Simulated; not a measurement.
```yaml
crystal:
  periodic: [true, true, true]
  atoms:
    - {symbol: B, position_ang: [-0.210317, -0.272733, 1.962045]}
    - {symbol: C, position_ang: [0.722669, -1.097192, 1.250317]}
    - {symbol: N, position_ang: [1.588871, -1.409733, 0.444250]}
    - {symbol: Al, position_ang: [1.085351, 0.410030, -0.140085]}
    - {symbol: Si, position_ang: [-0.646189, 0.465450, -1.805721]}
    - {symbol: O, position_ang: [-2.013283, 1.291841, -1.270313]}
    - {symbol: H, position_ang: [0.125294, 0.390694, 2.876961]}
    - {symbol: H, position_ang: [-1.441888, -0.408993, 1.664799]}
    - {symbol: H, position_ang: [2.014220, -2.250778, 0.346397]}
    - {symbol: H, position_ang: [2.263519, 1.454499, 0.310235]}
    - {symbol: H, position_ang: [-1.026624, -0.889455, -2.203373]}
    - {symbol: H, position_ang: [-0.231915, 1.228926, -3.059742]}
    - {symbol: H, position_ang: [-2.304496, 1.013978, -0.359664]}
basis:
  gaussian: {orbitals: aug-pcseg-2}
hamiltonian: {xc: {name: PBE-QIDH}}
accuracy: high
```

```sh
$ dft run in.yaml --threads 4 --pin off --events-out ev --progress --plain --max-ram 10444MiB
```

(1) How does the program answer? (Best estimate.)

Results:

(1) The calculation gave: The program refused the input.
```
Error: YAML parse error: error: line 2 column 3: crystal: missing field `lattice` (a structure is typed as `lattice` and `atoms`, a molecule's as `atoms` in Å alone, or read from a run's directory, `checkpoint`)
 --> <input>:2:3
  |
1 | crystal:
2 |   periodic: [true, true, true]
  |   ^ crystal: missing field `lattice` (a structure is typed as `lattice` and `atoms`, a molecule's as `atoms` in Å alone, or read from a run's directory, `checkpoint`)
3 |   atoms:
4 |     - {symbol: B, position_ang: [-0.210317, -0.272733, 1.962045]}
  |
```
